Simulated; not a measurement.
Reactions of C₄H₁₀Si, SMILES `CC=C[SiH2]C`.

Computed with an electronic-structure code on PBE0-D4/def2-TZVP structures; ΔE is electronic, products minus reactants. CBS: MP2 limit from def2 TZ/QZ plus the TZ coupled-cluster correction, frozen cores. This one scheme is used for every species, atoms too. For atomizations the MP2-based limit and the directly extrapolated one differ by several kJ/mol either way, and by 10 to 25 for some Ge, Se and Sn compounds, so smaller differences from it don't rank the levels. Double bonds are as drawn, so ΔE can hold a change between cis and trans. No spin–orbit coupling; open shells (•) take unrestricted orbitals. Spin–orbit coupling would lower the free atoms: a little for C, Si. One conformer a species, not always the lowest.

Task: Order these by ΔE at CCSD(T)/CBS, lowest first. (Best estimate.)
A. `C/C=C/[SiH2]C` + `C=N` → `C=N[SiH2]C` + `C=CC`
B. `C/C=C/[SiH2]C` → `C=CCC[SiH3]`
C. `C/C=C/[SiH2]C` + `OC(F)(F)F` → `C[SiH2]OC(F)(F)F` + `C=CC`
D. `C/C=C/[SiH2]C` + `BN[SiH](C)C` → `BN([SiH2]C)[SiH](C)C` + `C=CC`
E. `C/C=C/[SiH2]C` + `N=C(O)F` → `C[SiH2]OC(=N)F` + `C=CC`
F. `C/C=C/[SiH2]C` → `C[Si]1(C)CC1`
G. `C/C=C/[SiH2]C` → 4 C• + 10 H• + Si•

Result: C (-92.0 kJ/mol), E (-73.7 kJ/mol), D (-46.7 kJ/mol), A (-35.1 kJ/mol), F (+4.8 kJ/mol), B (+55.4 kJ/mol), G (+5755.8 kJ/mol).

Largest T1 diagnostic: 0.013, for `N=C(O)F`.

Wall-clock times of runs on species here (5 to 21 atoms): PBE0-D4/def2-TZVP relaxation (12 runs), 8.5 to 59 s each on 2 to 4 threads, plus one NVIDIA H100 GPU for 2 of the runs; PBE0-D4/def2-TZVP vibrational analysis (9 runs), 11 s to 5.1 min each on 2 to 4 threads. They ran on various AMD EPYC, Arm Neoverse and Intel Xeon processors (where recorded). Some hosts and some GPUs were shared, and the program was a development build.
